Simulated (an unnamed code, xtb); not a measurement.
One start, two levels: AlBr3, start shape: T-shaped.

```xyz
4

Al     0.0306    -0.4268     0.3918
Br     0.7478     1.0935     1.9921
Br    -0.6866    -1.9472    -1.2085
Br    -0.0919     1.2806    -1.1754
```
Charge 0, spin multiplicity 1.

With GFN2-xTB as run in xtb 6.7.1 the first stationary point (minimum) lies 122.7 kJ/mol below the start; the intended bonds are there, in a shape that is trigonal planar; point group D3h.

**Question.** What does B3LYP (VWN5)/def2-TZVP, restricted (unnamed code) give from the same start?

**Answer.** The same connectivity: the first stationary point (minimum) lies 167.9 kJ/mol below the start; the intended bonds are there, in a shape that is trigonal planar; point group D3h.
Bonds (Å): Al1–Br2 2.243, Al1–Br3 2.243, Al1–Br4 2.243; angles (°): Br2–Al1–Br3 120.0, Br2–Al1–Br4 120.0, Br3–Al1–Br4 120.0.  Bonds are judged by distance (1.2 times the sum of covalent radii, 1.32 for bridging hydrogen, 1.5 where pieces are held stiffly; atoms across a flat four-ring of two O, N, S or halogen bridges, and doubly bridged s-block atoms, are not joined).
